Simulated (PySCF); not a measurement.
# Eu(NC)2: from a saddle point downhill

PySCF 2.14.0, RKS PBE, Eu lcecp-0-SVP with ECP53, N def2-SVP, C def2-SVP; non-relativistic Hamiltonian with scalar-relativistic core potentials where named; density fitting; no spin-orbit coupling. Relaxed within the symmetry of its start, the geometry (D∞h) is

```xyz
5

Eu    0.0000    0.0000    0.0000
N     0.0000    0.0000    2.4063
C     0.0000    0.0000    3.6023
N     0.0000    0.0000   -2.4063
C     0.0000    0.0000   -3.6023
```

and its lowest harmonic modes are -95, -95, -50, -50, -18, -18 cm⁻¹ (negative: unstable). It was moved along the lowest mode and relaxed again, within the group C2v that the move left.

Problem. Where does it end, and how much lower?

Solution. In C2v, 0.237 eV lower, after 37 steps:
```xyz
5

Eu    0.0386   -0.2479    0.0000
N    -0.1069    0.6859    2.2896
C     0.0638   -0.4097    2.7270
N    -0.1069    0.6859   -2.2896
C     0.0638   -0.4097   -2.7270
```

Problem. How do the contacts change?

Solution. 
```tsv
contact	saddle (Å)	end (Å)
Eu1–N2 (NC)	2.406	2.477
Eu1–N4 (NC)	2.406	2.477
```


Problem. Is the end a minimum?

Solution. Probably not: 1 of the modes stay unstable (below −25 cm⁻¹), though so soft as to be near the noise; lowest modes -36, 23, 42, 143, 158, 320 cm⁻¹.

An lcecp potential fixes the number of 4f electrons, so in runs with it no electron can move into or out of that shell.

State: singlet in the valence, with the 4f electrons in the core potential.

Time and hardware: 4 timed runs behind this (inputs of 5 atoms) took 19 s to 2.9 min of wall time each, on 2 threads of Arm Neoverse N1. The hosts were shared with other jobs, which can slow a run.
